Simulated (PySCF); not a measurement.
Intended: FMg, charge +1, singlet, geometry from GFN2-xTB (such geometries of metal compounds can be far from the true shape), PBE0/aug-cc-pVDZ (PySCF).

Here is a job for PySCF.
```python
from pyscf import gto, scf, dft

mol = gto.M(
    atom='''
Mg   -0.000000   -0.000000   -0.745979
F     0.000000    0.000000    0.994639
''',
    basis='aug-cc-pvdz',
    charge=1,
    spin=1,
    verbose=3,
)

mf = dft.RKS(mol)
mf.xc = 'pbe0'
mf.kernel()
```

What the program printed (banner, timings and long lists left out):

```
Traceback (most recent call last):
  File "input.py", line 3, in <module>
  File "site-packages/pyscf/gto/mole.py", line 119, in M
  File "site-packages/pyscf/gto/mole.py", line 2604, in build
  File "site-packages/pyscf/gto/mole.py", line 2392, in nelec
RuntimeError: Electron number 20 and spin 1 are not consistent
Note mol.spin = 2S = Nalpha - Nbeta, not 2S+1
```

Question: What went wrong, and how is it mended?

Answer: spin was given the multiplicity 2S+1, but PySCF reads 2S. The run stops with an error: `RuntimeError: Electron number 20 and spin 1 are not consistent`. Mend: spin=0.
```diff
     charge=1,
-    spin=1,
+    spin=0,
 )
```
The mended run converges to -299.47647 Eh.
